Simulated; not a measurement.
A set of 12 reactions (ligand exchange), with CCSD(T)/CBS values in kJ/mol:

```tsv
reaction	ΔE
`[AlH2][C@H]1C[Si@@H]1S` + `C=C(N)[SiH3]` → `C=C([SiH3])[NH][AlH2]` + `S[SiH]1CC1`	-73.2
`O[SiH]([SiH3])[GaH2]` + `O[SiH](S)Cl` → `S[SiH](Cl)[O][GaH2]` + `O[SiH2][SiH3]`	-80.4
`[CH3][In]([SiH3])[Cl]` + `[NH2][Al]([OH])[F]` → `[NH2][Al]([F])[O][SiH3]` + `[CH3][InH][Cl]`	-75.7
`CBCC` + `CCS` → `CBSCC` + `CC`	-102.4
`[SiH3][O][SnH2][Cl]` + H–F → `F[SiH3]` + `[OH][SnH2][Cl]`	-21.4
`N=C(O)[SiH](N)O` + HCl → `N[SiH](O)Cl` + `N=CO`	-112.6
`[SiH3]CO[SiH2]Cl` + `C=C=C(N)F` → `C=C=C(F)N[SiH3]` + `CO[SiH2]Cl`	-68.7
`[SiH3][AlH][SH]` + `CNC` → `C[N](C)[AlH][SH]` + SiH₄	-83.5
`[NH2][AlH][CH]([SiH3])Cl` + `CO[SiH](O)O` → `CO[SiH](O)O[SiH3]` + `[NH2][AlH][CH2]Cl`	-100.2
`B[Se]C` + `N[SiH2]CO` → `BN[SiH2]CO` + `C[SeH]`	-31.7
`C[SiH2][BH][ZnH]` + NH₃ → `C[SiH2]BN` + `[ZnH2]`	-155.8
`[SiH3]CN[SiH2]Cl` + `C=C[SiH](C)O` → `C=C[SiH](C)O[SiH3]` + `CN[SiH2]Cl`	-122.9
```

Program: an electronic-structure code. Geometries: PBE0-D4/def2-TZVP. ΔE: electronic, gas phase. CCSD(T)/CBS adds triple-zeta CCSD(T) − MP2 to the extrapolated MP2 energy (def2 sets, frozen cores). This one scheme is used for every species. DFT in def2-TZVPP. B3LYP here is the variant with VWN-RPA as its local correlation; programs differ in this. Elements past krypton have def2 core potentials. For Ga, In, Se, Sn outer-core shells are correlated without core-valence functions, which leaves a few kJ/mol of doubt a bond. Scalar relativity is left out up to krypton. Each species was taken in one conformer, which may not be the lowest. Close contacts that the SMILES don't draw, and that count in the energies: Cl···Al 2.70 Å in `[NH2][AlH][CH2]Cl`.

(1) Give the mean, mean absolute and largest difference (level minus CCSD(T)/CBS, kJ/mol) for: r2SCAN-D4, B3LYP-D4, ωB97X-V, ωB97M-V, B2PLYP, PBE, PBE0, B3LYP, MP2/def2-TZVPP, CCSD/def2-TZVPP, HF/def2-QZVPP, MP2/def2-QZVPP, SCS-MP2/def2-QZVPP, CCSD/CBS(def2). (Best estimate.)

The largest T1 diagnostic in the set is 0.016, for `[ZnH2]` (customary mark 0.02).

CCSD(T)/CBS is a level of theory with its own doubt, and the functionals carry their triple-zeta basis error, so these figures describe this set and don't rank the functionals.

## Answers

(1) The program gave:
| level | mean | mean absolute | largest |
| --- | --- | --- | --- |
| r2SCAN-D4 | -0.4 | 3.6 | -8.6 |
| B3LYP-D4 | -2.7 | 3.3 | -9.9 |
| ωB97X-V | -1.5 | 3.3 | -7.5 |
| ωB97M-V | -1.8 | 3.4 | -9.9 |
| B2PLYP | -4.6 | 4.6 | -10.5 |
| PBE | 7.7 | 11.6 | 21.4 |
| PBE0 | 4.7 | 8.1 | 19.2 |
| B3LYP | -3.3 | 5.4 | -15.8 |
| MP2/def2-TZVPP | -4.0 | 4.1 | -12.3 |
| CCSD/def2-TZVPP | -2.8 | 3.4 | -7.1 |
| HF/def2-QZVPP | -14.7 | 16.2 | -35.5 |
| MP2/def2-QZVPP | -3.5 | 4.0 | -11.8 |
| SCS-MP2/def2-QZVPP | -6.0 | 6.0 | -13.2 |
| CCSD/CBS(def2) | -1.4 | 2.3 | -4.0 |

Wall-clock times of runs on species here (2 to 16 atoms): PBE0-D4/def2-TZVPP single point (48 runs), 0.15 to 16 s each on 2 to 4 threads, plus one NVIDIA H100 GPU for 3 of the runs; wB97X-V/def2-TZVPP single point (48 runs), 0.4 to 22 s each on 2 to 4 threads, plus one NVIDIA H100 GPU for 3 of the runs; MP2/def2-QZVPP single point (38 runs), 7 to 50 s each on 2 to 4 threads, plus one NVIDIA H100 GPU for 3 of the runs; PBE0-D4/def2-TZVP vibrational analysis (37 runs), 1.2 s to 7.6 min each on 2 to 4 threads, plus one NVIDIA H100 GPU for one of the runs. They ran on various AMD EPYC, Arm Neoverse and Intel Xeon processors (where recorded). Some hosts and some GPUs were shared, so the times are rough. The program was a development build.
